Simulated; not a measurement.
Compare A (`[SiH3]C1=NC1`) with its isomer B (`C[SiH2]C#N`).

Isolated molecules relaxed with PBE0-D4/def2-TZVP; ΔE leaves out vibrations. CCSD(T)/CBS adds triple-zeta CCSD(T) − MP2 to the extrapolated MP2 energy (def2 sets, frozen cores). DFT in def2-TZVPP.

A:

```xyz
9

Si    0.190   -1.204   -0.913
C     0.207    0.177    0.331
N     0.882    0.622    1.292
C    -0.363    1.383    0.928
H    -1.074   -1.959   -0.733
H     0.216   -0.594   -2.265
H     1.366   -2.080   -0.705
H    -1.200    1.309    1.616
H    -0.223    2.348    0.449
```

B:

```xyz
9

C    -0.832    0.946    0.012
Si    0.743   -0.032   -0.116
C     0.361   -1.824    0.177
N     0.101   -2.931    0.363
H    -1.276    0.834    1.004
H    -1.558    0.608   -0.730
H    -0.631    2.006   -0.158
H     1.738    0.350    0.913
H     1.354    0.043   -1.464
```

**Question.** Which isomer does CCSD(T)/CBS put lower? Give the gap. (An estimate is asked.)

**Answer.** The calculation gave: B, by 235.0 kJ/mol.

**Question.** Give E(B) − E(A) in kJ/mol with r2SCAN-D4, HF/def2-TZVPP, B2PLYP, LDA (SPW92), BLYP-D4, ωB97M-V, PBE-D4. (Best estimate.)

**Answer.** Computed: r2SCAN-D4 -221.1, HF/def2-TZVPP -257.5, B2PLYP -238.7, LDA (SPW92) -191.0, BLYP-D4 -227.1, ωB97M-V -230.2, PBE-D4 -206.1. None reverses the order clearly.

**Question.** Does the order hold for the free energy at 298.15 K (harmonic terms from PBE0-D4)? (Estimate.)

**Answer.** The program gave: Yes: G(B) − G(A) = -232.7 kJ/mol.

Largest T1 diagnostic: 0.012.

In def2-TZVPP, CCSD(T) changes the Hartree–Fock value by +20.8 kJ/mol (the triples alone add +3.7 kJ/mol) and MP2 changes it by +16.1 kJ/mol. Leaving LDA and LC-ωPBE aside and taking each functional with its dispersion term where it has one, the values spread over 32.6 kJ/mol, from B2PLYP to PBE-D4. LDA lies +15.5 kJ/mol from PBE without D4.

Wall times of runs on species here (9 atoms): BLYP-D4/def2-TZVPP single point (2 runs), 1.2 to 1.8 s each; PBE-D4/def2-TZVPP single point (2 runs), 1.5 to 2.2 s each; r2SCAN-D4/def2-TZVPP single point (2 runs), 2.5 to 3.4 s each; B97M-V/def2-TZVPP single point (2 runs), 4.2 to 6.5 s each; PBE0-D4/def2-TZVP relaxation (2 runs), 11 to 15 s each; PBE0-D4/def2-TZVP vibrational analysis (2 runs), 68 to 89 s each. They ran on 2 threads of AMD EPYC 7R13 or Intel Xeon 6975P-C. The hosts were shared, and the program was a development build.
